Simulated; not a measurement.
CFGeN, SMILES `[C-]#[N+][Ge][F]` (excited triplet) (charge 0, multiplicity 3). This triplet is an excited state, 2.94 eV above the relaxed singlet at the level frozen-core CCSD(T)/cc-pVTZ.

Cartesian coordinates (Å):
```xyz
4

C     -2.0013    -0.2535    -0.0816
N     -0.8735     0.0573     0.0711
Ge     0.8208     0.7176     0.3355
F      2.0540    -0.5213     0.2141
```
Charge 0, spin multiplicity 3.

Problem. Give the natural occupations of the active orbitals, the CASSCF energy and the corrected energy for frozen-core SC-NEVPT2@CASSCF(6e,6o)/cc-pVTZ // B3LYP-D3(BJ)/def2-TZVP.

Solution. 
```yaml
natural_occupations: 1.95, 1.95, 1.00, 1.00, 0.05, 0.05
CASSCF energy: -2267.2361 Ha
corrected_energy: -2267.8703 Ha
```
